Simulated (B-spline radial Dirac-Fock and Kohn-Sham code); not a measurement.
**Photoemission from Fl at 2050 eV, detector at θ = 90°, φ = 0°**

System: the free flerovium atom, configuration [Rn] 5f14 6d10 7s2 7p2 (predicted ground configuration). The computed values come from an atomic code on a B-spline grid: Dirac-Hartree-Slater photoionisation with a Latter tail; cross sections with all multipoles, angular parameters from the dipole term and its interference with E2. Thresholds are orbital energies of the model. For linearly polarised light dσ/dΩ = σ/(4π) [1 + β P₂(cos θ) + (δ + γ cos²θ) sin θ cos φ], with θ from the polarisation vector and φ the angle between the beam and the projection of the electron momentum on the plane normal to the polarisation. The dipole factor is 1 + βP₂ and the non-dipole term is the rest of the bracket. Open shells are filled statistically over j.

```csv
subshell,threshold (eV),σ (kb),β,γ,δ,dipole factor,non-dipole term,dσ/dΩ (kb/sr)
4d3/2,1771.3,136,-0.16,-0.05,0.271,1.078,+0.271,14.6
4d5/2,1636.6,221,0.36,0.18,0.195,0.820,+0.195,17.8
4f5/2,1132.6,394,0.69,-0.12,0.007,0.656,+0.007,20.8
4f7/2,1092.4,498,0.75,-0.13,0.013,0.624,+0.013,25.2
5s,865.0,8.22,0.29,0.72,0.023,0.856,+0.023,0.575
5p1/2,754.6,4.63,0.26,1.09,-0.022,0.872,-0.022,0.313
5p3/2,507.4,34.4,0.79,0.42,0.019,0.606,+0.019,1.71
5d3/2,343.6,40.7,0.69,0.19,0.009,0.657,+0.009,2.16
5d5/2,308.8,61.6,1.23,0.14,0.001,0.387,+0.001,1.90
5f5/2,113.3,58.3,1.06,0.00,0.031,0.469,+0.031,2.32
5f7/2,105.6,73.2,1.09,0.00,0.035,0.455,+0.035,2.86
6s,169.7,2.39,0.49,0.80,0.013,0.755,+0.013,0.146
6p1/2,128.1,1.35,0.58,1.24,-0.063,0.709,-0.063,0.0694
6p3/2,73.19,7.53,0.92,0.40,-0.001,0.538,-0.001,0.322
6d3/2,24.21,5.89,0.81,0.15,-0.003,0.597,-0.003,0.278
6d5/2,19.46,8.26,1.31,0.09,-0.004,0.343,-0.004,0.223
7s,18.07,0.369,0.53,0.81,0.012,0.734,+0.012,0.0219
7p1/2,8.88,0.0494,0.64,1.24,-0.067,0.681,-0.067,0.00241
7p3/2,4.32,0.144,0.94,0.39,-0.003,0.529,-0.003,0.00604
```
